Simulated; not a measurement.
The cerium ion Ce4+, 54 electrons, occupied as [Xe].

Method: Dirac Kohn-Sham, PBE, spin-unpolarised, spherical densities, finite nucleus; Fermi nuclear charge, rms radius 4.8771 fm; computed with a radial shooting solver on a logarithmic mesh with Libxc functionals.

Energy parts (hartree):
part                       energy
total                  -8862.0428
kinetic                 9507.4055
electron-nucleus      -21498.5273
Hartree                 3337.6945
exchange-correlation    -208.6155

Orbitals (lengths in bohr, moments of r in powers of bohr):
1s1/2: occ. 2; eigenvalue (hartree) -1480.080; <r^4> 1.776e-06; small-component weight 4.61e-02
2s1/2: occ. 2; eigenvalue (hartree) -238.2732; <r^4> 0.0002923; small-component weight 1.00e-02
2p1/2: occ. 2; eigenvalue (hartree) -225.0572; <r^4> 0.0001839; small-component weight 1.00e-02
2p3/2: occ. 4; eigenvalue (hartree) -208.6479; <r^4> 0.0002294; small-component weight 9.44e-03
3s1/2: occ. 2; eigenvalue (hartree) -52.64053; <r^4> 0.01191; small-component weight 3.07e-03
3p1/2: occ. 2; eigenvalue (hartree) -47.04333; <r^4> 0.01109; small-component weight 3.01e-03
3p3/2: occ. 4; eigenvalue (hartree) -43.81914; <r^4> 0.01311; small-component weight 2.84e-03
3d3/2: occ. 4; eigenvalue (hartree) -34.03051; <r^4> 0.01004; small-component weight 2.72e-03
3d5/2: occ. 6; eigenvalue (hartree) -33.33850; <r^4> 0.01058; small-component weight 2.67e-03
4s1/2: occ. 2; eigenvalue (hartree) -11.95031; <r^4> 0.3007; small-component weight 9.52e-04
4p1/2: occ. 2; eigenvalue (hartree) -9.86600; <r^4> 0.3509; small-component weight 8.87e-04
4p3/2: occ. 4; eigenvalue (hartree) -9.16608; <r^4> 0.4112; small-component weight 8.34e-04
4d3/2: occ. 4; eigenvalue (hartree) -5.73768; <r^4> 0.6185; small-component weight 6.93e-04
4d5/2: occ. 6; eigenvalue (hartree) -5.61373; <r^4> 0.6500; small-component weight 6.79e-04
5s1/2: occ. 2; eigenvalue (hartree) -2.89578; <r^4> 8.119; small-component weight 2.31e-04
5p1/2: occ. 2; eigenvalue (hartree) -2.28884; <r^4> 12.01; small-component weight 1.94e-04
5p3/2: occ. 4; eigenvalue (hartree) -2.17006; <r^4> 13.98; small-component weight 1.81e-04
4f5/2: occ. 0; eigenvalue (hartree) -1.74174; <r^4> 2.926; small-component weight 3.91e-04
4f7/2: occ. 0; eigenvalue (hartree) -1.72731; <r^4> 3.006; small-component weight 3.87e-04
6s1/2: occ. 0; eigenvalue (hartree) -1.08126; <r^4> 153.0; small-component weight 6.67e-05

The highest occupied level is 5p3/2 at -59.050 eV. For comparison, the ionisation energy in NIST's Atomic Spectra Database is 65.6 eV (semi-empirical). In exact Kohn-Sham theory the highest level is minus the ionisation energy, but local and semilocal functionals leave it too shallow, through self-interaction and a potential that decays too fast; potentials with the right tail come closer.

Time and hardware: the run behind this took 0.14 s of wall time on one thread (processor not recorded).
